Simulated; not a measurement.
The numbers below are computed, except where a source is named.
Task: Excited configurations of Es24+: one electron is placed in a higher orbital outside [Xe] 4f14 5d6. The ground configuration is [Xe] 4f14 5d7. Level of theory: scalar-relativistic Kohn-Sham, PBE, spin-unpolarised, spherical densities, point nucleus (a radial shooting solver on a logarithmic mesh with Libxc functionals). Excitation = E - E(ground); binding = E(ion) - E, where the ion is the core of charge +25; n* = 25/sqrt(2 binding) in atomic units. These energies are relativistic, and a one-electron ion of charge +25 with no core already has n* below n in this formula (scalar-relativistic equation, point nucleus: 6s 5.985, 6p 5.991, 7p 6.991, 7d 6.995, 7f 6.997). The quantum defect is therefore taken as that value minus n*, so that it holds no relativistic shift of the bare ion.

| outer orbital | excitation (eV) | binding (eV) | n* | quantum defect | eigenvalue (eV) | <r> (bohr) |
|---|---|---|---|---|---|---|
| 6s | 149.42 | 531.59 | 4.000 | 1.986 | -520.42 | 0.9856 |
| 6p | 214.69 | 466.33 | 4.270 | 1.721 | -456.21 | 1.085 |
| 7d | 413.74 | 267.28 | 5.641 | 1.355 | -262.17 | 1.822 |
| 7f | 451.62 | 229.40 | 6.088 | 0.909 | -224.66 | 2.011 |

Estimate the row for 7p.

Result: excitation (eV) 377.64; binding (eV) 303.38; n* 5.294; quantum defect 1.696; eigenvalue (eV) -297.87; <r> (bohr) 1.670. The Delta-SCF ionisation energy is 681.02 eV (NIST Atomic Spectra Database: 672 eV, theoretical). Self-interaction in the functional shifts the binding energies and quantum defects, so they are the method's values and not measured ones. Spin polarisation and multiplet splitting are left out, so open shells lie too high by an amount that depends on their filling. Spin-orbit splitting is averaged out at the scalar-relativistic level.

Beside tabulated values, note that spin-unpolarised runs miss the spin-polarisation part of the exchange energy of open shells, and scalar-relativistic runs lack spin-orbit coupling.

Timing: 7 timed runs behind this took 0.21 to 0.22 s of wall time each (median 0.22 s), on one thread (processor not recorded).
